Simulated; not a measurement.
Reaction (redistribution): `OB(Cl)CF` + `[OH][Al]([SH])[SH]` → `OB(S)Cl` + `[OH][Al]([SH])[CH2]F`

Gas-phase electronic energies from the program, PBE0-D4/def2-TZVP geometries. CCSD(T)/CBS is the MP2 limit (def2-TZVPP, def2-QZVPP) plus CCSD(T) − MP2 in def2-TZVPP, frozen cores. DFT in def2-TZVPP. One conformer a species, not always the lowest.

`OB(Cl)CF`:

Z-matrix (Å, degrees):
```
C
F 1 1.378
B 1 1.580 2 114.3
H 1 1.099 2 108.1 3 -122.5
H 1 1.099 2 108.1 3 122.5
Cl 3 1.749 1 121.0 2 0.3
O 3 1.349 1 121.4 2 -179.8
H 7 0.961 3 114.5 1 0.1
```

`[OH][Al]([SH])[SH]`:

Z-matrix (Å, degrees):
```
Al
S 1 2.173
S 1 2.182 2 124.1
O 1 1.685 2 115.7 3 180.0
H 2 1.344 1 93.2 3 -0.0
H 3 1.343 1 93.9 2 -0.0
H 4 0.955 1 125.4 2 180.0
```

`OB(S)Cl`:

Cartesian coordinates in Å:
```
O -0.211 -0.144 -1.118
B 0.210 -0.203 0.162
S -0.369 0.971 1.398
Cl 1.356 -1.447 0.685
H 0.173 -0.827 -1.675
H -1.159 1.650 0.548
```

`[OH][Al]([SH])[CH2]F`:

Z-matrix (Å, degrees):
```
C
F 1 1.393
Al 1 1.973 2 112.2
H 1 1.097 2 108.0 3 -122.9
H 1 1.097 2 108.0 3 122.9
S 3 2.190 1 116.6 2 -179.6
O 3 1.686 1 120.3 2 0.4
H 6 1.344 3 93.9 1 -179.9
H 7 0.954 3 126.5 1 -180.0
```

(1) Is it downhill or uphill in electronic energy at CCSD(T)/CBS, and by how much? (An estimate is asked.)

(2) What do these levels give: revPBE-D4, PBE0-D4, r2SCAN0-D4, PBE-QIDH, PBE0, r2SCANh, BHLYP, CCSD/def2-SVP, HF/def2-TZVPP, SCS-MP2/def2-TZVPP, HF/CBS(def2), MP2/CBS(def2)? (An estimate is asked.)

Largest T1 diagnostic among the species: 0.012.

Results:

(1) The calculation gave: Uphill: ΔE = +0.64 eV.

(2) Computed: revPBE-D4 0.53, PBE0-D4 0.61, r2SCAN0-D4 0.65, PBE-QIDH 0.64, PBE0 0.60, r2SCANh 0.63, BHLYP 0.66, CCSD/def2-SVP 0.59, HF/def2-TZVPP 0.73, SCS-MP2/def2-TZVPP 0.63, HF/CBS(def2) 0.73, MP2/CBS(def2) 0.63 eV.

From PBE to PBE0 (25 % exact exchange), in def2-TZVPP and without D4, ΔE moves by +0.07 eV. Leaving LDA and LC-ωPBE aside and taking each functional with its dispersion term where it has one, the values, not all of them listed here, spread over 0.13 eV, from BLYP-D4 to BHLYP-D4.

Wall times of runs on species here (6 to 9 atoms): revPBE-D4/def2-TZVPP single point (4 runs), 1.4 to 2 s each; PBE-D4/def2-TZVPP single point (4 runs), 1.9 to 2.5 s each; CCSD(T)/def2-SVP single point (4 runs), 1.5 to 4.1 s each; r2SCAN0-D4/def2-TZVPP single point (4 runs), 3.5 to 6 s each; PBE0-D4/def2-TZVP relaxation (4 runs), 20 to 39 s each; PBE0-D4/def2-TZVP vibrational analysis (4 runs), 72 s to 2 min each. They ran on 2 to 4 threads of Arm Neoverse V2 or Intel Xeon at 2.6 GHz (where recorded). Some hosts were shared with other jobs. The program was a development build.
